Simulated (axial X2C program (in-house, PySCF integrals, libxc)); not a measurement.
TsO: from Re and ωe to a spectrum

A bond curve at the LDA level, two-component, was computed with an axial X2C code built on PySCF integrals (basis Ts dyall-cv3z [14s16p11d8f1g], O dyall-av3z [7s6p3d2f] (cores contracted in-house)) for the state Ω = 3/2 (⟨Sz⟩ = 0.55, ⟨Lz⟩ = 0.95 at LDA). Its fit gives Re = 2.1237 Å, ωe = 576.4 cm⁻¹, ωexe = 2.82 cm⁻¹ and αe = 1.518e-03 cm⁻¹; the masses are 294.0000 and 15.9949 u. Two-component means X2C with spin–orbit coupling and atomic mean-field Coulomb and Gaunt terms.

**Question.** Find the reduced mass, Be and the force constant.

**Answer.** From the LDA values: μ = 15.1696 u. Be = 16.8576/(μ Re²) = 0.2464 cm⁻¹. k = 5.8918×10⁻⁷ μ ωe² = 2.97 mdyn/Å.

**Question.** Where do the fundamental and the first overtone lie?

**Answer.** ν(1←0) = ωe − 2ωexe = 570.8 cm⁻¹; ν(2←0) = 2ωe − 6ωexe = 1135.9 cm⁻¹.

**Question.** Estimate the centrifugal constant by the Kratzer relation.

**Answer.** D = 4Be³/ωe² = 1.80e-07 cm⁻¹.

**Question.** The dipole moment p changes by 2.23 D/Å at Re. What harmonic infrared intensity follows?

**Answer.** I = 42.256 × (dp/dR)²/μ = 14 km/mol.

**Question.** Estimate De from a Morse curve and compare with the computed well depth of 3.786 eV to Ts + O.

**Answer.** De(Morse) = ωe²/(4ωexe) = 3.652 eV against 3.786 eV computed, a ratio of 0.96. For De the Morse form works well here.

The state is a single determinant with fixed occupations, the lowest that a limited PBE0 search found. De is counted from the lowest determinant-based energies of the atoms at the same level, without counterpoise correction. Density functionals use the spin component along the axis (collinear). The 2c atoms are single determinants rather than J levels; their spin–orbit lowering is only partly caught, and De is too large by that part. This holds for LDA. The functionals have no current-density term, which raises determinants with orbital currents, atoms included.

Cost: the run behind this (2 atoms in its input) needed 3.7 s on one thread of Intel Xeon at 2.3 GHz. The host was shared with other jobs, which can slow a run.
